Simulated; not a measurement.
Problem. Isoelectronic series with 56 electrons, all held in the configuration [Xe] 6s2, which need not be the ground one along the series. Method: Dirac Kohn-Sham, PBE, spin-unpolarised, spherical densities, point nucleus; computed with a radial shooting solver on a logarithmic mesh with Libxc functionals. Total energies (hartree) and mean radii <r> (bohr):

ion,E (hartree),6s1/2,5p3/2,5p1/2,5s1/2
Ba,-8139.3267,4.792,1.948,1.863,1.639
Ce2+,-8864.1552,3.417,1.688,1.619,1.469
Nd4+,-9624.8949,2.802,1.502,1.442,1.334
Sm6+,-10421.9523,2.417,1.359,1.306,1.224
Gd8+,-11255.8174,2.144,1.245,1.196,1.132
Dy10+,-12127.0434,1.935,1.151,1.104,1.053
Er12+,-13036.2421,1.769,1.072,1.027,0.9856
Yb14+,-13984.0829,1.631,1.004,0.9605,0.9263
W18+,-15998.6720,1.416,0.8927,0.8508,0.8270
Os20+,-17067.0752,1.330,0.8464,0.8049,0.7848
Pt22+,-18177.4414,1.254,0.8048,0.7636,0.7466
Hg24+,-19330.7894,1.186,0.7673,0.7262,0.7118
Pb26+,-20528.2294,1.125,0.7332,0.6922,0.6799
Po28+,-21770.9732,1.070,0.7022,0.6610,0.6506
Rn30+,-23060.3466,1.020,0.6736,0.6323,0.6234
Ra32+,-24397.8041,0.9743,0.6474,0.6057,0.5982
Th34+,-25784.9461,0.9323,0.6231,0.5811,0.5747

Estimate the row of Hf16+.

Solution. E (hartree) -14971.2951; 6s1/2 1.516; 5p3/2 0.9449; 5p1/2 0.9023; 5s1/2 0.8738.

Timing: 18 timed runs behind this needed 0.19 to 9.9 s of wall time each (median 0.21 s), on one thread of Intel Xeon Platinum 8259CL. The hosts were shared with other jobs.
